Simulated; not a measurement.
U IV, configuration [Rn] 5f3. Calculated with a radial shooting solver on a logarithmic mesh with Libxc functionals: scalar-relativistic Kohn-Sham, PW91, spin-polarised, spherical densities, finite nucleus; open shells are filled with parallel spins first (spin-orbit coupling, left out, can overturn this in heavy ions); Fermi nuclear charge, rms radius 5.8571 fm.

Normalised radial functions P(r) = r R(r), r in bohr:

```
   r/bohr * 5d down, o 6s down, + 6p up (the largest magnitude, 1.21, reaches the edge; | marks zero, & curves that meet)
 0.000849                             &o
 0.001141                             & o
 0.001522                             & o
 0.002047                             & o
 0.002752                             &  o
   0.0037                             &  o
 0.004934                             *+ o
 0.006634                             *+ o
  0.00892                             *+o
   0.0119                             *o+
  0.01599                             o* +
   0.0215                           o |* +
  0.02868                         o   |  *+
  0.03856                         o   |  + *
  0.05184                          o  |+     *
   0.0697                           + |o        *
  0.09297                        +    |    o     *
    0.125                        +    |    o *
    0.168                          * o+
   0.2241                *    o       |     +
   0.3013              *        o     |     +
   0.4051                          * +|    o
   0.5404                   +         |           o  *
   0.7265                     +       |   o                      *
   0.9768                o            |    +                   *
    1.313       o                     |             *  +
    1.752           o                 |    *             +
    2.355                     o       |*           +
    3.166                           o *    +
    4.223                             &+
    5.677                             &
```

5d down: eigenvalue -120.78 eV, 2 radial nodes at r = 0.156, 0.427 bohr, <r> = 0.882 bohr, 90 % of the charge inside 1.28 bohr. 6s down: eigenvalue -69.487 eV, 5 radial nodes at r = 0.0154, 0.0633, 0.163, 0.358, 0.779 bohr, <r> = 1.47 bohr, 90 % of the charge inside 2.08 bohr. 6p up: eigenvalue -46.177 eV, 4 radial nodes at r = 0.0595, 0.169, 0.390, 0.886 bohr, <r> = 1.78 bohr, 90 % of the charge inside 2.54 bohr.

Timing: the run behind this took 0.32 s of wall time on one thread (processor not recorded).
